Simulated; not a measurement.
Consider the formal exchange of groups at the Al–C bond: `N[SiH2]B[CH2][AlH2]` + `[CH3][AlH][OH]` → `[CH3][Al]([OH])[AlH2]` + `CB[SiH2]N`.

Isolated molecules relaxed with PBE0-D4/def2-TZVP; ΔE leaves out vibrations. CBS: MP2 limit from def2 TZ/QZ plus the TZ coupled-cluster correction, frozen cores. Functionals use def2-TZVPP. One conformer a species, not always the lowest. Close contacts that the SMILES don't draw, and that count in the energies: H···Al 1.86 Å in `N[SiH2]B[CH2][AlH2]`.

(1) Is it downhill or uphill in electronic energy at CCSD(T)/CBS, and by how much? (Estimate.)

(2) What do these levels give: r2SCAN-D4, PBE0-D4, ωB97X-V, PBE, MP2/def2-TZVPP, MP2/CBS(def2)? (An estimate is asked.)

Largest T1 diagnostic among the species: 0.013.

## Answers

(1) The program gave: Uphill: ΔE = +74.0 kJ/mol.

(2) The calculation gave: r2SCAN-D4 86.5, PBE0-D4 75.4, ωB97X-V 67.6, PBE 72.7, MP2/def2-TZVPP 85.5, MP2/CBS(def2) 87.1 kJ/mol.

From PBE to PBE0 (25 % exact exchange), in def2-TZVPP and without D4, ΔE moves by −3.2 kJ/mol. In def2-TZVPP, CCSD(T) changes the Hartree–Fock value by +50.4 kJ/mol (the triples alone add +9.7 kJ/mol) and MP2 changes it by +63.5 kJ/mol.

Wall times of runs on species here (8 to 14 atoms): PBE0-D4/def2-TZVPP single point (4 runs), 3.4 to 4.6 s each; CCSD(T)/def2-TZVPP single point (4 runs), 38 s to 14 min each. They ran on 2 to 4 threads of Arm Neoverse V1 or Arm Neoverse V2 (where recorded). Some hosts were shared, and the program was a development build.
